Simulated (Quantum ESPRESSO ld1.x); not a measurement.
Question: The polonium ion Po8+, 76 electrons, occupied as [Xe] 4f14 5d8. Calculated with ld1.x of Quantum ESPRESSO 7.5: Dirac Kohn-Sham, BLYP, spin-unpolarised, spherical densities, point nucleus; open shells are shared between the two j in proportion to 2j + 1. Some entries of the table are withheld. Estimate them.

orbital  occ.  eigenvalue (hartree)  <r> (bohr)
1s1/2       2              -3426.46     0.01553
2s1/2       2              -621.302     0.06464
2p1/2       2              -597.301     0.05290
2p3/2       4              -506.979     0.06208
3s1/2       2              -153.937      0.1681
3p1/2       2              -143.100         (1)
3p3/2       4              -122.804         (2)
3d3/2       4              -105.145      0.1521
3d5/2       6              -100.860      0.1571
4s1/2       2                   (3)      0.3697
4p1/2       2              -34.2589      0.3702
4p3/2       4              -29.2184      0.4051
4d3/2       4              -21.5489      0.4076
4d5/2       6              -20.6081      0.4186
4f5/2       6              -10.6292      0.4248
4f7/2       8              -10.4084      0.4308
5s1/2       2                   (4)      0.8020
5p1/2       2              -8.68202      0.8465
5p3/2       4              -7.64074      0.9258
5d3/2     3.2              -5.19153         (5)
5d5/2     4.8              -5.04316         (6)

Answer: 
(1) 3p1/2 <r> (bohr): 0.1587
(2) 3p3/2 <r> (bohr): 0.1754
(3) 4s1/2 eigenvalue (hartree): -38.9893
(4) 5s1/2 eigenvalue (hartree): -10.3691
(5) 5d3/2 <r> (bohr): 1.073
(6) 5d5/2 <r> (bohr): 1.101

The run behind this took 1.2 s on one thread (processor not recorded).
